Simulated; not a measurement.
All-electron atom: Fm III in [Rn] 5f10 6d1 7p1 (not the ground configuration). Calculated with a radial shooting solver on a logarithmic mesh with Libxc functionals: Dirac Kohn-Sham, LDA (Slater exchange, Perdew-Wang correlation), spin-unpolarised, spherical densities, finite nucleus; open shells fill j = l - 1/2 first; Fermi nuclear charge, rms radius 5.89 fm (estimated from 0.836 A^(1/3) + 0.57 fm).

Unscreened Slater integrals over Kohn-Sham orbitals (hartree). Large and small components are both included. Empty in this configuration: 6d5/2.

F0(7p1/2,7p1/2): 0.25608
F0(7p1/2,6d3/2): 0.29655
G1(7p1/2,6d3/2): 0.093846
F0(7p1/2,5f7/2): 0.32671
G4(7p1/2,5f7/2): 0.014876
F0(7p1/2,5f5/2): 0.32739
G2(7p1/2,5f5/2): 0.015854
F0(7p1/2,6d5/2): 0.29318
G3(7p1/2,6d5/2): 0.075142
F0(6d3/2,6d3/2): 0.39871
F2(6d3/2,6d3/2): 0.21182
F0(6d3/2,5f7/2): 0.49356
F2(6d3/2,5f7/2): 0.15896
G3(6d3/2,5f7/2): 0.064874
G5(6d3/2,5f7/2): 0.049299
F0(6d3/2,5f5/2): 0.49543
F2(6d3/2,5f5/2): 0.15523
G1(6d3/2,5f5/2): 0.077759
G3(6d3/2,5f5/2): 0.060650
F0(6d3/2,6d5/2): 0.38847
F2(6d3/2,6d5/2): 0.20601
G2(6d3/2,6d5/2): 0.20542
G4(6d3/2,6d5/2): 0.13671
F0(5f7/2,5f7/2): 0.86317
F2(5f7/2,5f7/2): 0.42914
F4(5f7/2,5f7/2): 0.28072
F6(5f7/2,5f7/2): 0.20635
F0(5f7/2,5f5/2): 0.87483
F2(5f7/2,5f5/2): 0.43516
F4(5f7/2,5f5/2): 0.28482
G2(5f7/2,5f5/2): 0.43441
G4(5f7/2,5f5/2): 0.28442
G6(5f7/2,5f5/2): 0.20916
F0(5f7/2,6d5/2): 0.47218
F2(5f7/2,6d5/2): 0.14436
F4(5f7/2,6d5/2): 0.073993
G1(5f7/2,6d5/2): 0.070750
G3(5f7/2,6d5/2): 0.055416
G5(5f7/2,6d5/2): 0.042397
F0(5f5/2,5f5/2): 0.88695
F2(5f5/2,5f5/2): 0.44179
F4(5f5/2,5f5/2): 0.28942
F0(5f5/2,6d5/2): 0.47381
F2(5f5/2,6d5/2): 0.14075
F4(5f5/2,6d5/2): 0.071100
G1(5f5/2,6d5/2): 0.064613
G3(5f5/2,6d5/2): 0.051620
G5(5f5/2,6d5/2): 0.039756
F0(6d5/2,6d5/2): 0.37915
F2(6d5/2,6d5/2): 0.20158
F4(6d5/2,6d5/2): 0.13409

Time and hardware: the run behind this took 0.3 s of wall time on one thread (processor not recorded).
